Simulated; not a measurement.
Excited configurations of Bk3+: one electron is placed in a higher orbital outside [Rn] 5f7. The ground configuration is [Rn] 5f8. Method: Dirac Kohn-Sham, PBE, spin-unpolarised, spherical densities, point nucleus; open shells fill j = l - 1/2 first; computed with a radial shooting solver on a logarithmic mesh with Libxc functionals. Excitation = E - E(ground); binding = E(ion) - E, where the ion is the core of charge +4; n* = 4/sqrt(2 binding) in atomic units, and the quantum defect is n - n*.

outer orbital  excitation (eV)  binding (eV)     n*  quantum defect  eigenvalue (eV)  <r> (bohr)
6d3/2                    8.055        30.177  2.686           3.314          -25.294       2.261
6f5/2                   24.412        13.819  3.969           2.031          -11.555       4.445
7s1/2                    9.078        29.153  2.733           4.267          -25.504       2.966
7p1/2                   14.459        23.772  3.026           3.974          -20.639       3.386
7d3/2                   23.211        15.021  3.807           3.193          -13.135       4.930
7f5/2                   29.135         9.097  4.892           2.108           -7.913       7.698

The Delta-SCF ionisation energy is 38.231 eV (NIST Atomic Spectra Database: 36.0 eV, semi-empirical). Self-interaction in the functional shifts the binding energies and quantum defects, so they are the method's values and not measured ones. Spin polarisation and multiplet splitting are left out, so open shells lie too high by an amount that depends on their filling.

Beside tabulated values, note that spin-unpolarised runs miss the spin-polarisation part of the exchange energy of open shells.

Timing: 8 timed runs behind this took 0.33 to 0.41 s of wall time each (median 0.38 s), on one thread (processor not recorded).
